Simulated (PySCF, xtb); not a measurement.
C2H4FNOSi, SMILES C[Si@@H](F)OC#N. One conformer was computed; it need not be the lowest.

Harmonic wavenumbers (cm⁻¹) from GFN2-xTB (xtb) at its own minimum, in rising order: 45, 91, 95, 174, 228, 254, 486, 495, 621, 661, 674, 768, 817, 847, 871, 1252, 1379, 1457, 1468, 2393, 2467, 3017, 3047, 3056.

Q: What does PBE0-D3(BJ)/def2-SVP (PySCF) give at its own minimum? (An estimate is asked for; the answer gives what the named calculation found.)

A: 45, 103, 131, 204, 267, 309, 519, 528, 644, 723, 758, 786, 858, 886, 962, 1239, 1280, 1418, 1420, 2318, 2443, 3068, 3179, 3180. Paired by order, the mean absolute difference is 50 cm⁻¹ and the zero-point energies are 38.1 and 39.0 kcal/mol.
